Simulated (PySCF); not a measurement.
The vertical singlet excitations below were computed for one of the candidates. Method: TDDFT PBE0/def2-SVPD, vertical, gas phase, core orbitals frozen in the response in PySCF. Geometries: GFN2-xTB, one conformer each.

| state | E (eV) | f | main configurations (H = HOMO, L = LUMO) |
| --- | --- | --- | --- |
| S1 | 5.88 | 0.0008 | H→L (98%) |
| S2 | 7.25 | 0.0028 | H-1→L+1 (96%) |
| S3 | 7.36 | 0.048 | H→L+1 (72%), H→L+2 (20%) |
| S4 | 7.52 | 0.0075 | H-1→L (97%) |
| S5 | 7.61 | 0.0016 | H→L+2 (77%), H→L+1 (17%) |
| S6 | 7.68 | 0.020 | H-1→L+2 (86%), H-1→L+3 (12%) |

Triplets computed (Tamm–Dancoff): 5.33, 6.28 eV.

**Question.** Which structure fits? All have the formula C3H8O3Si.
A. `CO[SiH]1OCCO1`
B. `CO[SiH2]OCC=O`
C. `CO[SiH2]OC(C)=O`

**Answer.** C. Its S1 lies at 5.88 eV; the nearest of the others has S1 at 7.29 eV. S1 is HOMO→LUMO (98%). S1 has the pattern of n→π* at C=O. At the same level the other candidates give, for their lowest levels:
- `CO[SiH]1OCCO1`: 7.29 eV (f 0.000); 7.54 eV (f 0.006); 7.87 eV (f 0.004); 8.04 eV (f 0.003); 8.07 eV (f 0.018); T1 7.11 eV; HOMO -7.88, LUMO 0.64 eV
- `CO[SiH2]OCC=O`: 4.27 eV (f 0.000); 6.48 eV (f 0.007); 6.78 eV (f 0.011); 7.08 eV (f 0.006); 7.24 eV (f 0.010); T1 3.63 eV; HOMO -7.62, LUMO -0.99 eV

Conformer computed: `[CH3:1][O:2][SiH2:3][O:4][C:5]([CH3:6])=[O:7]`: C1–O2–Si3–O4 180°, O2–Si3–O4–C5 180°, Si3–O4–C5–C6 180°.

Without π bonds the low states may be Rydberg-like; a valence basis with one diffuse set may place them up to an eV too high.

Cost: 3 timed runs behind this (TDDFT PBE0/def2-SVPD; inputs of 15 atoms) took 30 to 44 s of wall time each, on one thread of Intel Xeon Platinum 8488C or Intel Xeon at 2.6 GHz. The hosts were shared with other jobs, which can slow a run.
